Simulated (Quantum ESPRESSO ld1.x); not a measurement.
Results of a calculation; reference values are marked as such.
Am IV, 92 electrons, occupied as [Rn] 5f6.

Level of theory: scalar-relativistic Kohn-Sham, LDA (Slater exchange, VWN5 correlation), spin-polarised, spherical densities, point nucleus; open shells are filled with parallel spins first (ld1.x of Quantum ESPRESSO 7.5).

Energy parts (eV):
part                      energy
total                  -826523.3
kinetic                 987503.3
electron-nucleus      -2104563.5
Hartree                 303736.2
exchange-correlation    -13199.3

Orbitals (lengths in bohr, moments of r in powers of bohr; r(90%) holds 90 % of the orbital's charge):
orbital  occ.  eigenvalue (eV)  r(90%)   <1/r>       <r^4>      <r>
1s down     1          -125597  0.0242   130.6   1.642e-07  0.01299
1s up       1          -125597  0.0242   130.6   1.642e-07  0.01299
2s up       1         -23798.0  0.0854   30.77  0.00002215  0.05455
2s down     1         -23798.0  0.0854   30.77  0.00002215  0.05455
2p up       3         -19531.9  0.0840   25.16  0.00002091  0.05133
2p down     3         -19531.8  0.0840   25.16  0.00002091  0.05133
3s up       1         -6090.65   0.207   11.30   0.0007806   0.1409
3s down     1         -6089.99   0.207   11.30   0.0007805   0.1409
3p up       3         -4916.75   0.218   9.734   0.0009564   0.1459
3p down     3         -4916.07   0.218   9.734   0.0009563   0.1459
3d up       5         -3952.39   0.206   8.998   0.0007411   0.1329
3d down     5         -3951.83   0.206   8.999   0.0007409   0.1329
4s up       1         -1600.31   0.435   4.941     0.01553   0.3040
4s down     1         -1599.82   0.435   4.941     0.01552   0.3040
4p up       3         -1217.60   0.475   4.302     0.02197   0.3291
4p down     3         -1217.15   0.475   4.302     0.02196   0.3291
4d up       5         -851.498   0.503   3.887     0.02733   0.3408
4d down     5         -851.000   0.503   3.887     0.02728   0.3407
4f up       7         -469.575   0.515   3.548     0.02983   0.3339
4f down     7         -468.877   0.515   3.548     0.02972   0.3338
5s up       1         -382.529   0.882   2.255      0.2679   0.6258
5s down     1         -380.329   0.880   2.261      0.2657   0.6245
5p up       3         -262.124    1.00   1.933      0.4477   0.7068
5p down     3         -259.353    1.00   1.939      0.4435   0.7050
5d up       5         -140.657    1.20   1.612      0.8921   0.8236
5d down     5         -137.380    1.19   1.618      0.8869   0.8215
6s up       1         -79.3298    1.93  0.9712       6.108    1.363
6s down     1         -76.2005    1.95  0.9617       6.359    1.374
6p up       3         -49.9265    2.39  0.7739       14.25    1.670
6p down     3         -47.5578    2.44  0.7593       15.32    1.697
5f up       6         -31.0604    1.96   1.071       6.596    1.233
5f down     0         -27.8208    2.03   1.054       7.807    1.264

The highest occupied level is 5f up at -31.060 eV. For comparison, the ionisation energy in NIST's Atomic Spectra Database is 36.8 eV (semi-empirical). In exact Kohn-Sham theory the highest level is minus the ionisation energy, but local and semilocal functionals leave it too shallow, through self-interaction and a potential that decays too fast; potentials with the right tail come closer. Summed over all electrons, <r^2> = 50.66 bohr^2, which gives a Langevin (diamagnetic) susceptibility term of -40.1 x 10^-6 cm^3/mol. Spin moment in Bohr magnetons: 6. The density falls to 0.001 e/bohr^3 at r = 3.47 bohr.

Beside tabulated values, note that scalar-relativistic runs lack spin-orbit coupling.

The run behind this took 1.2 s on one thread (processor not recorded).
